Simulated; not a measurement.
Reactions of `O[SiH](Cl)C#C[SiH](Cl)Cl`.

Computed with an electronic-structure code on PBE0-D4/def2-TZVP structures; ΔE is electronic, products minus reactants. CBS: MP2 limit from def2 TZ/QZ plus the TZ coupled-cluster correction, frozen cores. This one scheme is used for every species, atoms too. No spin–orbit coupling; open shells (•) take unrestricted orbitals. Spin–orbit coupling would lower the free atoms: a little for C, Cl, O, Si. Bonds to Ge are less sure, by a few kJ/mol each and by 10 to 20 or more in all where they break to atoms, as the def2 sets lack core-valence functions. Scalar relativity is left out up to krypton. Each species was taken in one conformer, which may not be the lowest.

```tsv
reaction	CCSD/CBS(def2) (eV)
`O[SiH](Cl)C#C[SiH](Cl)Cl` → `C#C[SiH](Cl)Cl` + `O[Si]Cl`	1.79
`O[SiH](Cl)C#C[SiH](Cl)Cl` + `CF` → `O[SiH](Cl)CF` + `C#C[SiH](Cl)Cl`	0.56
`O[SiH](Cl)C#C[SiH](Cl)Cl` + NH₃ → `N[SiH](O)Cl` + `C#C[SiH](Cl)Cl`	-0.36
`O[SiH](Cl)C#C[SiH](Cl)Cl` + `N[SiH](O)O` → `O[SiH](O)N[SiH](O)Cl` + `C#C[SiH](Cl)Cl`	-0.51
`O[SiH](Cl)C#C[SiH](Cl)Cl` + `[OH][GeH3]` → `O[SiH](Cl)[O][GeH3]` + `C#C[SiH](Cl)Cl`	-1.06
`O[SiH](Cl)C#C[SiH](Cl)Cl` + `N[SiH](O)Cl` → `O[Si@@H](Cl)N[Si@@H](O)Cl` + `C#C[SiH](Cl)Cl`	-0.44
`O[SiH](Cl)C#C[SiH](Cl)Cl` + `O[Si](O)(F)F` → `O[SiH](Cl)O[Si](O)(F)F` + `C#C[SiH](Cl)Cl`	-1.04
`O[SiH](Cl)C#C[SiH](Cl)Cl` → 2 C• + 3 Cl• + 3 H• + O• + 2 Si•	43.89
```

(1) Give the CCSD(T)/CBS values in the same order. (Best estimate.)

Largest T1 diagnostic: 0.014, for `O[Si]Cl`.

Answers

(1) The calculation gave: 1.80, 0.57, -0.33, -0.50, -1.03, -0.43, -1.01, 44.83 eV.

Wall times of runs on species here (4 to 13 atoms): PBE0-D4/def2-TZVP relaxation (14 runs), 2.2 s to 3 min each on 2 to 4 threads, plus one NVIDIA H100 GPU for 4 of the runs; PBE0-D4/def2-TZVP vibrational analysis (10 runs), 7.5 s to 4.8 min each on 2 to 4 threads, plus one NVIDIA H100 GPU for 2 of the runs. They ran on various AMD EPYC, Arm Neoverse and Intel Xeon processors (where recorded). Some hosts and some GPUs were shared, so the times are rough. The program was a development build.
